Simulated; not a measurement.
Minus the highest occupied eigenvalue as an estimate of the ionisation energy, Tm20+ to Tm39+. The LB94 potential has the -1/r tail that LDA and GGA lack but no energy functional. All-electron calculation, non-relativistic Kohn-Sham, LB94 model potential, spin-polarised, spherical densities, point nucleus; open shells are filled with parallel spins first (spin-orbit coupling, left out, can overturn this in heavy ions); relativity is left out, which matters for an element this heavy. Program: a radial shooting solver on a logarithmic mesh with Libxc functionals.

Tm20+: configuration [Kr] 4d10 4f3; HOMO 4f up; -e(HOMO) (eV) 531.00; <r> (bohr) 0.523; IE, NIST (eV) 530; kind theory
Tm21+: configuration [Kr] 4d10 4f2; HOMO 4f up; -e(HOMO) (eV) 572.87; <r> (bohr) 0.513; IE, NIST (eV) 570; kind theory
Tm22+: configuration [Kr] 4d10 4f1; HOMO 4f up; -e(HOMO) (eV) 615.85; <r> (bohr) 0.504; IE, NIST (eV) 603; kind theory
Tm23+: configuration [Kr] 4d10; HOMO 4d; -e(HOMO) (eV) 829.47; <r> (bohr) 0.510; IE, NIST (eV) 825; kind theory
Tm24+: configuration [Kr] 4d9; HOMO 4d down; -e(HOMO) (eV) 872.86; <r> (bohr) 0.505; IE, NIST (eV) 866; kind theory
Tm25+: configuration [Kr] 4d8; HOMO 4d down; -e(HOMO) (eV) 916.87; <r> (bohr) 0.500; IE, NIST (eV) 911; kind theory
Tm26+: configuration [Kr] 4d7; HOMO 4d down; -e(HOMO) (eV) 961.49; <r> (bohr) 0.495; IE, NIST (eV) 958; kind theory
Tm27+: configuration [Kr] 4d6; HOMO 4d down; -e(HOMO) (eV) 1006.7; <r> (bohr) 0.490; IE, NIST (eV) 1004; kind theory
Tm28+: configuration [Kr] 4d5; HOMO 4d up; -e(HOMO) (eV) 1059.3; <r> (bohr) 0.486; IE, NIST (eV) 1050; kind theory
Tm29+: configuration [Kr] 4d4; HOMO 4d up; -e(HOMO) (eV) 1105.9; <r> (bohr) 0.482; IE, NIST (eV) 1110; kind theory
Tm30+: configuration [Kr] 4d3; HOMO 4d up; -e(HOMO) (eV) 1153.2; <r> (bohr) 0.477; IE, NIST (eV) 1157; kind theory
Tm31+: configuration [Kr] 4d2; HOMO 4d up; -e(HOMO) (eV) 1201.0; <r> (bohr) 0.473; IE, NIST (eV) 1207; kind theory
Tm32+: configuration [Kr] 4d1; HOMO 4d up; -e(HOMO) (eV) 1249.4; <r> (bohr) 0.468; IE, NIST (eV) 1255; kind theory
Tm33+: configuration [Kr]; HOMO 4p; -e(HOMO) (eV) 1431.0; <r> (bohr) 0.474; IE, NIST (eV) 1442; kind theory
Tm34+: configuration [Ar] 3d10 4s2 4p5; HOMO 4p down; -e(HOMO) (eV) 1479.6; <r> (bohr) 0.470; IE, NIST (eV) 1490; kind theory
Tm35+: configuration [Ar] 3d10 4s2 4p4; HOMO 4p down; -e(HOMO) (eV) 1528.7; <r> (bohr) 0.467; IE, NIST (eV) 1542; kind theory
Tm36+: configuration [Ar] 3d10 4s2 4p3; HOMO 4p up; -e(HOMO) (eV) 1582.8; <r> (bohr) 0.465; IE, NIST (eV) 1591; kind theory
Tm37+: configuration [Ar] 3d10 4s2 4p2; HOMO 4p up; -e(HOMO) (eV) 1632.7; <r> (bohr) 0.461; IE, NIST (eV) 1706; kind theory
Tm38+: configuration [Ar] 3d10 4s2 4p1; HOMO 4p up; -e(HOMO) (eV) 1683.2; <r> (bohr) 0.458; IE, NIST (eV) 1761; kind theory
Tm39+: configuration [Ar] 3d10 4s2; HOMO 4s; -e(HOMO) (eV) 1808.4; <r> (bohr) 0.458; IE, NIST (eV) 1889; kind theory

Reference values: NIST Atomic Spectra Database (exp. = measured, semi-emp. = semi-empirical, theory = theoretical value adopted there). Relativity is left out here, which matters for elements this heavy. Open shells are spherical and high-spin; term and fine-structure splittings are not resolved. For the highly charged ions the gap to NIST does not measure LB94 alone. Relativity, which these runs lack, binds the s electron of Tm39+ more strongly by about 44 eV (Dirac minus Schroedinger energy of a one-electron ion with the same level; inner penetration adds to it), while NIST minus -e(HOMO) is 80.637 eV. Steps in the NIST column where removal passes from j = l + 1/2 to j = l - 1/2 have no counterpart in these runs.

Time and hardware: 20 timed runs behind this took 0.11 to 0.17 s of wall time each (median 0.13 s), on one thread (processor not recorded).
